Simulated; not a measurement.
The numbers below are computed, except where a source is named.
Kr4+, 32 electrons, occupied as [Ar] 3d10 4s2 4p1.75 5p0.25 (fractional occupations, a model configuration).

Code: a radial shooting solver on a logarithmic mesh with Libxc functionals. Model: scalar-relativistic Kohn-Sham, r2SCAN, spin-polarised, spherical densities, finite nucleus; open shells are filled with parallel spins first; meta-GGA in the generalised Kohn-Sham scheme; Fermi nuclear charge, rms radius 4.1884 fm.

Energy parts (eV):
total: -75804.872
kinetic: 77546.891
electron-nucleus: -180982.909
Hartree: 30218.536
exchange-correlation: -2587.391

Orbitals (lengths in bohr, moments of r in powers of bohr; r(max) is where P^2 peaks; r(90%) holds 90 % of the orbital's charge):
1s up: occ. 1; eigenvalue (eV) -14255.14; r(90%) 0.0742; r(max) 0.02708; <1/r> 36.76
1s down: occ. 1; eigenvalue (eV) -14254.85; r(90%) 0.0742; r(max) 0.02708; <1/r> 36.76
2s up: occ. 1; eigenvalue (eV) -1938.664; r(90%) 0.283; r(max) 0.1541; <1/r> 8.181
2s down: occ. 1; eigenvalue (eV) -1938.606; r(90%) 0.283; r(max) 0.1541; <1/r> 8.181
2p up: occ. 3; eigenvalue (eV) -1718.954; r(90%) 0.261; r(max) 0.1234; <1/r> 7.985
2p down: occ. 3; eigenvalue (eV) -1718.733; r(90%) 0.261; r(max) 0.1234; <1/r> 7.985
3s up: occ. 1; eigenvalue (eV) -329.3340; r(90%) 0.785; r(max) 0.4660; <1/r> 2.709
3s down: occ. 1; eigenvalue (eV) -329.0883; r(90%) 0.785; r(max) 0.4662; <1/r> 2.708
3p up: occ. 3; eigenvalue (eV) -258.4702; r(90%) 0.820; r(max) 0.4626; <1/r> 2.553
3p down: occ. 3; eigenvalue (eV) -258.1671; r(90%) 0.820; r(max) 0.4628; <1/r> 2.552
3d up: occ. 5; eigenvalue (eV) -141.6112; r(90%) 0.901; r(max) 0.4121; <1/r> 2.279
3d down: occ. 5; eigenvalue (eV) -141.2041; r(90%) 0.897; r(max) 0.4122; <1/r> 2.283
4s up: occ. 1; eigenvalue (eV) -76.5852; r(90%) 2.06; r(max) 1.284; <1/r> 0.9328
4s down: occ. 1; eigenvalue (eV) -73.0907; r(90%) 2.07; r(max) 1.279; <1/r> 0.9386
4p up: occ. 1.75; eigenvalue (eV) -59.3590; r(90%) 2.31; r(max) 1.411; <1/r> 0.8313
4p down: occ. 0; eigenvalue (eV) -55.7586; r(90%) 2.30; r(max) 1.405; <1/r> 0.8375
4d up: occ. 0; eigenvalue (eV) -34.6435; r(90%) 3.09; r(max) 1.773; <1/r> 0.6350
4d down: occ. 0; eigenvalue (eV) -30.1235; r(90%) 2.86; r(max) 1.719; <1/r> 0.6710
4f up: occ. 0; eigenvalue (eV) -17.6527; r(90%) 5.09; r(max) 3.051; <1/r> 0.3414
5s up: occ. 0; eigenvalue (eV) -29.1000; r(90%) 4.45; r(max) 3.018; <1/r> 0.4177
5p up: occ. 0.25; eigenvalue (eV) -24.2750; r(90%) 5.00; r(max) 3.406; <1/r> 0.3666

The highest occupied level is 5p up at -24.275 eV. The configuration is held as typed, so some empty levels lie below it. The electron density at the nucleus is 5.013e+04 e/bohr^3 (large components only). The spin density at the nucleus is -0.837 e/bohr^3 (1s -0.603, 2s 0.296, 3s 0.639, 4s -1.168).

The calculation behind this took 0.18 s of wall time on one thread of Arm Neoverse V2. The host was shared, so the time is rough.
